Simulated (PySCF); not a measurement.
**MSn for M along the sixth-period p block**

PBE0 with double-zeta basis sets in PySCF, for the lowest determinant that a PBE0 search found; no spin–orbit coupling. De refers to high-spin ground-configuration atoms. A positive dipole means M(−)Sn(+).

```
 M     basis  state (unpaired electrons)  Re (Å)  ωe (cm⁻¹)  De (eV)  μ (D)
Tl  def2-SVP         quartet (σ ↑, π ↑↑)   2.911        124     1.95  -2.20
Pb  def2-SVP              triplet (π ↑↑)   2.826        169     2.25  -0.66
Bi  def2-SVP               doublet (π ↑)   2.709        190     2.10   0.71
At  def2-SVP               doublet (π ↑)   2.820        171     2.81   2.03
```

The shortest bond is that of SnBi (2.709 Å), the longest that of TlSn (2.911 Å).

The state changes along the series, so neighbouring rows are not always alike in their bonding.

Spin–orbit coupling is left out, which matters for elements this heavy, above all for dissociation energies. States were picked by a PBE0 search and need not be the measured ground states.
